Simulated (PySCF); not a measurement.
Lowest triplet excitation (TDA) (eV) of eight compounds of closed-shell metals: TDDFT-PBE beside TDDFT-LC-ωPBE, computed with PySCF for isolated molecules in the bases named; differences from unrounded values. The eight are the first of their class met in an unordered collection, after screening for sound electronic states; none was chosen by its value. Each molecule has one DFT geometry for both levels.

| molecule | basis | TDDFT-LC-ωPBE | TDDFT-PBE | difference |
|---|---|---|---|---|
| CH4AlClOS, SMILES [OH][Al]([S]C)[Cl] | def2-SVPD | 5.46 | 4.26 | -1.20 |
| C2H8AlNO, SMILES [O](CC)[AlH][NH2] | def2-SVPD | 6.30 | 5.05 | -1.25 |
| Ga(CF3)(H)2 (CH2F3Ga), SMILES F[C](F)(F)[GaH2] | def2-SVPD | 4.96 | 3.97 | -0.99 |
| Al(F)(Br)(OMe) (CH₃AlBrFO), SMILES C[O][Al]([F])[Br] | def2-SVPD | 6.63 | 4.96 | -1.67 |
| AlBr₃, SMILES [Al]([Br])([Br])[Br] | def2-SVPD | 6.11 | … | … |
| Al(Me)(NCO)(OH) (C2H4AlNO2), SMILES [OH][Al]([CH3])[N]=C=O | def2-SVPD | 6.42 | 5.66 | -0.76 |
| Al(H)(OMe)(SMe) (C₂H₇AlOS), SMILES [O]([AlH][S]C)C | def2-SVPD | 5.46 | … | … |
| Al(F)(SiH3)2 (AlFH6Si2), SMILES [F][Al]([SiH3])[SiH3] | def2-SVPD | 3.54 | … | … |

Task: What belongs in the gaps? (An estimate is asked for; the answer gives what the named calculation found.)

Result: 
- Al(F)(SiH3)2 (AlFH6Si2), SMILES [F][Al]([SiH3])[SiH3], TDDFT-PBE: 3.18
- Al(F)(SiH3)2 (AlFH6Si2), SMILES [F][Al]([SiH3])[SiH3], difference: -0.36
- AlBr₃, SMILES [Al]([Br])([Br])[Br], TDDFT-PBE: 4.69
- AlBr₃, SMILES [Al]([Br])([Br])[Br], difference: -1.42
- Al(H)(OMe)(SMe) (C₂H₇AlOS), SMILES [O]([AlH][S]C)C, TDDFT-PBE: 4.34
- Al(H)(OMe)(SMe) (C₂H₇AlOS), SMILES [O]([AlH][S]C)C, difference: -1.12

TDDFT-PBE lies below TDDFT-LC-ωPBE in 8 and above it in 0 of the eight; the mean signed difference is -1.10 and the largest -1.67 eV.
